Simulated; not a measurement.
Reactions of CH6AlFSi2, SMILES `[F][Al]1[SiH2]C[SiH2]1`.

Program: an electronic-structure code. Geometries: PBE0-D4/def2-TZVP. ΔE: electronic, gas phase. CCSD(T)/CBS is the MP2 limit (def2-TZVPP, def2-QZVPP) plus CCSD(T) − MP2 in def2-TZVPP, frozen cores. This one scheme is used for every species, atoms too. No spin–orbit coupling; open shells (•) take unrestricted orbitals. Spin–orbit coupling would lower the free atoms: a little for Al, C, F, Si. One conformer a species, not always the lowest.

**Question.** Order these by ΔE at CCSD(T)/CBS, lowest first. (An estimate is asked.)
A. `[F][Al]1[SiH2]C[SiH2]1` → `F[Si]1([AlH2])C[SiH2]1`
B. `[F][Al]1[SiH2]C[SiH2]1` + H₂S → `[SH][Al]1[SiH2]C[SiH2]1` + H–F
C. `[F][Al]1[SiH2]C[SiH2]1` + H₂ → `C1[SiH2][AlH][SiH2]1` + H–F
D. `[F][Al]1[SiH2]C[SiH2]1` → Al• + C• + F• + 6 H• + 2 Si•

**Answer.** B (+14.9 kcal/mol), A (+25.4 kcal/mol), C (+40.2 kcal/mol), D (+880.6 kcal/mol).

Largest T1 diagnostic: 0.018, for Al•.

Wall-clock times of runs on species here: CCSD(T)/def2-TZVPP single point (7 runs), 0.1 s to 9.4 min each. They ran on 2 to 4 threads of various AMD EPYC and Arm Neoverse processors (where recorded). Some shared hosts; development build.
